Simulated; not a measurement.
Values are calculated unless marked as measured or tabulated.
All-electron atom: Ac22+ in [Kr] 4d10 4f14 5s2 5p5.

Level of theory: Dirac Kohn-Sham, PBE, spin-unpolarised, spherical densities, finite nucleus; open shells fill j = l - 1/2 first; Fermi nuclear charge, rms radius 5.6697 fm (a radial shooting solver on a logarithmic mesh with Libxc functionals).

Energy parts (hartree):
total: -25593.6815
kinetic: 30820.8702
electron-nucleus: -64307.6348
Hartree: 8323.9526
exchange-correlation: -430.8696

Orbitals (lengths in bohr, moments of r in powers of bohr; r(max) is where P^2 peaks):
orbital	occ.	eigenvalue (hartree)	r(max)
1s1/2	2	-3942.406	0.008617
2s1/2	2	-742.6031	0.05104
2p1/2	2	-716.6001	0.03671
2p3/2	4	-597.1458	0.04526
3s1/2	2	-199.0104	0.1438
3p1/2	2	-187.0859	0.1333
3p3/2	4	-159.7624	0.1503
3d3/2	4	-140.4667	0.1159
3d5/2	6	-134.8198	0.1205
4s1/2	2	-62.96204	0.3203
4p1/2	2	-57.61034	0.3164
4p3/2	4	-50.53859	0.3496
4d3/2	4	-41.88805	0.3376
4d5/2	6	-40.56413	0.3473
4f5/2	6	-29.21767	0.2970
4f7/2	8	-28.87671	0.3012
5s1/2	2	-26.41302	0.6559
5p1/2	2	-24.25233	0.6722
5p3/2	3	-22.30856	0.7316
5d3/2	0	-18.92682	0.7717
5d5/2	0	-18.57727	0.7886
6s1/2	0	-14.62370	1.190

The highest occupied level is 5p3/2 at -607.05 eV. The density falls to 0.001 e/bohr^3 at r = 1.64 bohr.

Time and hardware: the run behind this needed 0.16 s of wall time on one thread (processor not recorded).
